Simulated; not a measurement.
Os XXI, configuration [Kr] 4d10 4f10. Calculated with a radial shooting solver on a logarithmic mesh with Libxc functionals: Dirac Kohn-Sham, relativistic LDA (MacDonald-Vosko exchange, VWN5 correlation), spin-unpolarised, spherical densities, finite nucleus; open shells fill j = l - 1/2 first; Fermi nuclear charge, rms radius 5.4126 fm.

Unscreened Slater integrals over Kohn-Sham orbitals (eV). Large and small components are both included. Empty in this configuration: 5s1/2.

integral          value
F0(4f7/2,4f7/2)  51.295
F2(4f7/2,4f7/2)  26.260
F4(4f7/2,4f7/2)  16.905
F6(4f7/2,4f7/2)  12.293
F0(4f7/2,4f5/2)  51.532
F2(4f7/2,4f5/2)  26.357
F4(4f7/2,4f5/2)  16.963
G2(4f7/2,4f5/2)  26.225
G4(4f7/2,4f5/2)  16.882
G6(4f7/2,4f5/2)  12.275
F0(4f7/2,4d5/2)  51.203
F2(4f7/2,4d5/2)  25.570
F4(4f7/2,4d5/2)  16.596
G1(4f7/2,4d5/2)  28.694
G3(4f7/2,4d5/2)  18.855
G5(4f7/2,4d5/2)  13.575
F0(4f7/2,4d3/2)  51.730
F2(4f7/2,4d3/2)  25.870
G3(4f7/2,4d3/2)  19.126
G5(4f7/2,4d3/2)  13.750
F0(4f7/2,5s1/2)  34.278
G3(4f7/2,5s1/2)  4.4500
F0(4f5/2,4f5/2)  51.773
F2(4f5/2,4f5/2)  26.460
F4(4f5/2,4f5/2)  17.024
F0(4f5/2,4d5/2)  51.431
F2(4f5/2,4d5/2)  25.622
F4(4f5/2,4d5/2)  16.611
G1(4f5/2,4d5/2)  28.600
G3(4f5/2,4d5/2)  18.802
G5(4f5/2,4d5/2)  13.539
F0(4f5/2,4d3/2)  51.967
F2(4f5/2,4d3/2)  25.932
G1(4f5/2,4d3/2)  29.291
G3(4f5/2,4d3/2)  19.188
F0(4f5/2,5s1/2)  34.342
G3(4f5/2,5s1/2)  4.3807
F0(4d5/2,4d5/2)  51.711
F2(4d5/2,4d5/2)  26.399
F4(4d5/2,4d5/2)  17.792
F0(4d5/2,4d3/2)  52.230
F2(4d5/2,4d3/2)  26.617
G2(4d5/2,4d3/2)  26.514
G4(4d5/2,4d3/2)  17.873
F0(4d5/2,5s1/2)  34.432
G2(4d5/2,5s1/2)  4.0813
F0(4d3/2,4d3/2)  52.771
F2(4d3/2,4d3/2)  26.870
F0(4d3/2,5s1/2)  34.568
G2(4d3/2,5s1/2)  3.9223
F0(5s1/2,5s1/2)  28.796

Run time: the run behind this took 0.13 s of wall time on one thread (processor not recorded).
